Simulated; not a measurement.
Geometry optimisation, DFT PBEsol, scalar-relativistic, plane waves, PAW.

Input file:

```yaml
crystal:
  lattice:
    - [10.86, 0.0, 0.0]
    - [0.0, 10.86, 0.0]
    - [0.0, 0.0, 10.86]
  atoms:
    - { symbol: Sn, position: [0.375, 0.125, -0.125], spin: 1.0 }
    - { symbol: Si, position: [0.625, 0.125, 0.125] }
    - { symbol: Si, position: [0.75, 0.25, 0.0] }
    - { symbol: Si, position: [0.875, 0.375, 0.125] }
    - { symbol: Si, position: [0.75, 0.0, 0.25] }
    - { symbol: Si, position: [0.875, 0.125, 0.375] }
    - { symbol: Si, position: [0.0, 0.0, 0.0] }
    - { symbol: Si, position: [0.125, 0.125, 0.125] }
    - { symbol: Si, position: [0.25, 0.25, 0.0] }
    - { symbol: Si, position: [0.375, 0.375, 0.125] }
    - { symbol: Si, position: [0.5, 0.5, 0.0] }
    - { symbol: Si, position: [0.625, 0.625, 0.125] }
    - { symbol: Si, position: [0.75, 0.75, 0.0] }
    - { symbol: Si, position: [0.875, 0.875, 0.125] }
    - { symbol: Si, position: [0.25, 0.0, 0.25] }
    - { symbol: Si, position: [0.375, 0.125, 0.375] }
    - { symbol: Si, position: [0.5, 0.25, 0.25] }
    - { symbol: Si, position: [0.625, 0.375, 0.375] }
    - { symbol: Si, position: [0.75, 0.5, 0.25] }
    - { symbol: Si, position: [0.875, 0.625, 0.375] }
    - { symbol: Si, position: [0.5, 0.0, 0.5] }
    - { symbol: Si, position: [0.625, 0.125, 0.625] }
    - { symbol: Si, position: [0.75, 0.25, 0.5] }
    - { symbol: Si, position: [0.875, 0.375, 0.625] }
    - { symbol: Si, position: [0.75, 0.0, 0.75] }
    - { symbol: Si, position: [0.875, 0.125, 0.875] }
    - { symbol: Si, position: [0.0, 0.5, 0.0] }
    - { symbol: Si, position: [0.125, 0.625, 0.125] }
    - { symbol: Si, position: [0.25, 0.75, 0.0] }
    - { symbol: Si, position: [0.375, 0.875, 0.125] }
    - { symbol: Si, position: [0.0, 0.25, 0.25] }
    - { symbol: Si, position: [0.125, 0.375, 0.375] }
    - { symbol: Si, position: [0.25, 0.5, 0.25] }
    - { symbol: Si, position: [0.375, 0.625, 0.375] }
    - { symbol: Si, position: [0.5, 0.75, 0.25] }
    - { symbol: Si, position: [0.625, 0.875, 0.375] }
    - { symbol: Si, position: [0.0, 0.0, 0.5] }
    - { symbol: Si, position: [0.125, 0.125, 0.625] }
    - { symbol: Si, position: [0.25, 0.25, 0.5] }
    - { symbol: Si, position: [0.375, 0.375, 0.625] }
    - { symbol: Si, position: [0.5, 0.5, 0.5] }
    - { symbol: Si, position: [0.625, 0.625, 0.625] }
    - { symbol: Si, position: [0.75, 0.75, 0.5] }
    - { symbol: Si, position: [0.875, 0.875, 0.625] }
    - { symbol: Si, position: [0.25, 0.0, 0.75] }
    - { symbol: Si, position: [0.5, 0.25, 0.75] }
    - { symbol: Si, position: [0.625, 0.375, 0.875] }
    - { symbol: Si, position: [0.75, 0.5, 0.75] }
    - { symbol: Si, position: [0.875, 0.625, 0.875] }
    - { symbol: Si, position: [0.0, 0.75, 0.25] }
    - { symbol: Si, position: [0.125, 0.875, 0.375] }
    - { symbol: Si, position: [0.0, 0.5, 0.5] }
    - { symbol: Si, position: [0.125, 0.625, 0.625] }
    - { symbol: Si, position: [0.25, 0.75, 0.5] }
    - { symbol: Si, position: [0.375, 0.875, 0.625] }
    - { symbol: Si, position: [0.0, 0.25, 0.75] }
    - { symbol: Si, position: [0.125, 0.375, 0.875] }
    - { symbol: Si, position: [0.25, 0.5, 0.75] }
    - { symbol: Si, position: [0.375, 0.625, 0.875] }
    - { symbol: Si, position: [0.5, 0.75, 0.75] }
    - { symbol: Si, position: [0.625, 0.875, 0.875] }
    - { symbol: Si, position: [0.0, 0.75, 0.75] }
    - { symbol: Si, position: [0.125, 0.875, 0.875] }
magnetization:
  spin_polarized: true
total_charge: -1
basis:
  ecutwfc: 420.0
kpoints:
  mp_grid: { grid: [1, 1, 1] }
hamiltonian:
  xc: pbesol
  pseudopotentials: { kind: paw, paw: { folder: soft_1 } }
scf:
  occupations: { method: gaussian, width: 0.02 }
  lower_state_search: "off"
relax:
  f_tol: 0.03
  max_steps: 60
  adjacent_minimum: "off"
```

Run as:

```bash
$ dft run input.yaml --threads 4 --pin off --max-ram 10240MiB --backend cpu --events-out ev --progress --plain --runs-dir out
```

Problem. Where does it end, and by what steps?

Solution. The run converged. Limits of this set-up: coarse k mesh, PAW files made for another functional, charged cell in a uniform background, uncorrected. After 8 steps the energy has fallen by 1.318 eV; Sn1 moved furthest, 1.15 Å. Joined: Sn1–Si2 (3.84 → 2.86 Å), Sn1–Si30 (3.84 → 2.86 Å), Sn1–Si61 (3.84 → 2.86 Å).

| step | energy less start (eV) | largest force component (eV/Å) | accepted |
| --- | --- | --- | --- |
| 0 | 0.0000 | 1.851 | yes |
| 1 | -0.8733 | 0.452 | yes |
| 2 | -1.0264 | 0.260 | yes |
| 3 | -1.1272 | 0.171 | yes |
| 4 | -1.2020 | 0.108 | yes |
| 5 | -1.2620 | 0.198 | yes |
| 6 | -1.3031 | 0.085 | yes |
| 7 | -1.3153 | 0.045 | yes |
| 8 | -1.3184 | 0.016 | yes |

```xyz
63
Lattice="10.8600 0.0000 0.0000 0.0000 10.8600 0.0000 0.0000 0.0000 10.8600" Properties=species:S:1:pos:R:3
Sn 4.735 0.695 -0.695
Si 6.689 1.445 1.259
Si 8.159 2.751 -0.017
Si 9.502 4.105 1.363
Si 8.066 0.044 2.636
Si 9.482 1.364 4.052
Si -0.015 0.015 -0.015
Si 1.322 1.363 1.371
Si 2.793 2.637 0.066
Si 4.067 4.108 1.371
Si 5.415 5.445 -0.015
Si 6.753 6.830 1.323
Si 8.066 8.224 -0.044
Si 9.460 9.537 1.323
Si 2.679 0.017 2.729
Si 4.066 1.364 4.066
Si 5.413 2.751 2.729
Si 6.793 4.105 4.072
Si 8.123 5.477 2.693
Si 9.493 6.797 4.063
Si 5.415 0.015 5.415
Si 6.801 1.363 6.752
Si 8.157 2.741 5.408
Si 9.528 4.072 6.788
Si 8.159 0.017 8.109
Si 9.496 1.364 9.496
Si 0.001 5.429 -0.015
Si 1.325 6.788 1.363
Si 2.679 8.131 -0.017
Si 3.985 9.601 1.259
Si -0.022 2.741 2.727
Si 1.358 4.072 4.098
Si 2.689 5.452 2.727
Si 4.066 6.808 4.052
Si 5.386 8.224 2.636
Si 6.753 9.537 4.030
Si 0.001 0.015 5.431
Si 1.416 1.334 6.846
Si 2.728 2.702 5.451
Si 4.096 4.014 6.846
Si 5.415 5.429 5.431
Si 6.793 6.788 6.755
Si 8.123 8.167 5.383
Si 9.502 9.497 6.755
Si 2.793 -0.066 8.223
Si 5.496 2.637 8.223
Si 6.801 4.108 9.497
Si 8.157 5.452 8.119
Si 9.482 6.808 9.496
Si -0.047 8.167 2.693
Si 1.325 9.497 4.072
Si -0.011 5.441 5.419
Si 1.358 6.762 6.788
Si 2.689 8.133 5.408
Si 4.067 9.489 6.752
Si 0.021 2.702 8.158
Si 1.416 4.014 9.526
Si 2.728 5.409 8.158
Si 4.066 6.794 9.496
Si 5.413 8.131 8.109
Si 6.689 9.601 9.415
Si -0.022 8.133 8.119
Si 1.322 9.489 9.497
```

The run took 81 s on 4 threads of Arm Neoverse V2, on a shared host, peak memory 1.7 GiB.
